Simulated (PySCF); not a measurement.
Dipole moment and polarisability of `CS[C@H](C)C(F)F`

Species: C4H8F2S.
SMILES with atom numbers: `[CH3:1][S:2][C@H:3]([CH3:4])[CH:5]([F:6])[F:7]` (hydrogens: H8, H9, H10 on C1; H11 on C3; H12, H13, H14 on C4; H15 on C5)

Cartesian coordinates in Å at the GFN2-xTB level; atoms count from 1:
```xyz
15
C4H8F2S angstrom
C     -2.0440   -0.4707    0.1296
S     -0.9423   -0.6389   -1.3053
C      0.6803   -0.1133   -0.6358
C      1.1070   -0.8775    0.6059
C      0.6987    1.3977   -0.4205
F      0.1184    1.7571    0.7498
F      1.9782    1.8440   -0.3467
H     -1.8133   -1.2353    0.8646
H     -1.9569    0.5232    0.5547
H     -3.0474   -0.6224   -0.2546
H      1.3655   -0.3170   -1.4635
H      2.1219   -0.5910    0.8753
H      0.4526   -0.6493    1.4442
H      1.0813   -1.9464    0.4106
H      0.1956    1.9477   -1.2302
```

Level: PBE0/def2-SVPD (PySCF), static field, nuclei fixed, core orbitals frozen in the response. The polarisability tensor in these axes (au):

```
x   79.66  3.89  1.06
y    3.89 67.43 -0.18
z    1.06 -0.18 68.35
```

Task: Diagonalise the tensor; give its mean and Δα, where Δα² is half the sum of the squared differences of the eigenvalues.

Result: Principal values 66.19, 68.38 and 80.87 au; mean 71.82 au = 10.64 Å³ = 11.84 × 10⁻⁴⁰ C²·m²/J; Δα = 13.72 au (19 % of the mean).

Task: What is the dipole moment, and where does it point?

Result: (-0.60, -1.00, 0.30) D, 1.20 D in size, pointing from the negative to the positive side. Measured along this direction, the outermost atoms are F7 at the negative end and H8 at the positive end.

Task: Give the principal axes and the span of the nuclei along them.

Result: Largest value along (0.96, 0.28, 0.08), where the nuclei span 5.49 Å; middle along (-0.01, -0.23, 0.97), 3.20 Å; least along (-0.29, 0.93, 0.22), 3.80 Å. The strongest response lies along the longest span, while the other two are in reverse order.

Task: Estimate the molar refractivity from the static electronic polarisability.

Result: Lorentz–Lorenz: R = (4π/3)N_A α = 2.5225 cm³/(mol·Å³) × 10.64 Å³ = 26.8 cm³/mol, in the limit of long wavelengths.

Task: What would n − 1 = 2πNα be for an ideal gas of these molecules at 400 K and 1 atm, electronic part alone?

Result: N = p/kT = 1.8347 × 10¹⁹ cm⁻³, so n − 1 = 2π × N × 10.64 × 10⁻²⁴ cm³ = 1227 × 10⁻⁶ at long wavelengths.

One conformer (not necessarily the lowest) at the GFN2-xTB geometry, without solvent, vibrations or thermal averaging.

Cost: the TDDFT PBE0/def2-SVPD run behind this (15 atoms in its input) took 47 s on one thread of Arm Neoverse V1, with a peak memory of 0.88 GiB. The host was shared with other jobs, which can slow a run.
